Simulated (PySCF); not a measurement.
## MP2, SCS-MP2 and SOS-MP2 from spin components

System: oxirane (C2H4O), singlet, geometry from GFN2-xTB. Level: PySCF with MP2/def2-SVPD. Sums are taken with unrounded values, so a last digit can differ.

Input for PySCF:
```python
from pyscf import gto, scf, mp

mol = gto.Mole()
mol.atom = '''
    C    -0.001444    0.730008   -0.359953
    O    -0.007483    0.001892    0.829653
    C     0.007907   -0.731642   -0.356536
    H     0.913599    1.268506   -0.579276
    H    -0.919226    1.256743   -0.595780
    H    -0.903054   -1.271172   -0.589870
    H     0.929771   -1.259409   -0.573365
'''
mol.basis = 'def2-svpd'
mol.charge = 0
mol.spin = 0
mol.verbose = 4
mol.build()

mf = scf.RHF(mol)
mf.kernel()

pt = mp.MP2(mf)
pt.kernel()
print('E(MP2) = %.10f' % pt.e_tot)
```

It gave an SCF energy of -152.761544 Eh, a same-spin correlation energy of -0.121021 Eh and an opposite-spin one of -0.366919 Eh.

Work out the MP2, SCS-MP2 (6/5 and 1/3) and SOS-MP2 (1.3 and 0) correlation and total energies.

MP2: -0.366919 + (-0.121021) = -0.487940 Eh, total -153.249484 Eh, as the program printed. SCS-MP2: 1.2 × (-0.366919) + (-0.121021)/3 = -0.480643 Eh, total -153.242187 Eh. SOS-MP2: 1.3 × (-0.366919) = -0.476995 Eh, total -153.238539 Eh. Opposite spins carry 75 % of the MP2 correlation; same-spin pairs are already kept apart by exchange.
